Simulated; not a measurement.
C4H12O3SSi, SMILES `CO[Si](OC)(OC)SC` at its PBE0-D4/def2-TZVP geometry, where that method's forces vanish. Charge 0, multiplicity 1.

```xyz
21

C    -2.0465   -1.6973   -1.0533
O    -1.0697   -0.7001   -1.2605
Si   -0.1471   -0.0344   -0.0949
O     0.7984   -1.0966    0.6936
C     1.9912   -1.6481    0.1744
O     0.8516    1.0247   -0.8224
C     0.4131    2.0801   -1.6499
S    -1.4470    0.8456    1.3187
C    -0.2356    1.2869    2.6003
H    -1.6152   -2.5834   -0.5767
H    -2.8646   -1.3289   -0.4270
H    -2.4498   -1.9827   -2.0262
H     2.6810   -0.8639   -0.1487
H     1.7846   -2.3059   -0.6758
H     2.4626   -2.2355    0.9637
H    -0.0323    1.6954   -2.5719
H     1.2784    2.6944   -1.9037
H    -0.3254    2.7047   -1.1361
H     0.2693    0.3957    2.9679
H     0.4954    1.9970    2.2159
H    -0.7924    1.7524    3.4127
```

Q: What forces (eV/Å) does B3LYP-D4/def2-TZVPP give on these atoms? (Estimate.)

A: The calculation gave: 
```
C1  -0.288 -0.279 -0.004
O2   0.131  0.140 -0.088
Si3  0.007  0.006  0.026
O4  -0.175  0.039  0.123
C5   0.342 -0.182 -0.091
O6   0.117 -0.127  0.120
C7  -0.061  0.313 -0.239
S8  -0.275 -0.007 -0.111
C9   0.189  0.088  0.247
H10 -0.030  0.045 -0.028
H11  0.045 -0.030 -0.040
H12  0.015  0.006  0.060
H13 -0.033 -0.050  0.018
H14  0.016  0.031  0.042
H15 -0.017  0.027 -0.049
H16  0.023  0.028  0.046
H17 -0.053 -0.026  0.007
H18  0.044 -0.028 -0.037
H19 -0.019  0.072 -0.008
H20 -0.033 -0.043  0.044
H21  0.053 -0.023 -0.035
```

B3LYP here is the variant with VWN-RPA as its local correlation; programs differ in this.

Wall-clock times of runs on this molecule (21 atoms): PBE0-D4/def2-TZVPP single point, 4.7 s; B3LYP-D4/def2-TZVPP single point, 5.5 s; PBE0-D4/def2-TZVP relaxation, 41 s. They ran on one NVIDIA H100 GPU, with 6 threads (processor not recorded). Some GPUs were shared, so the times are rough. The program was a development build.
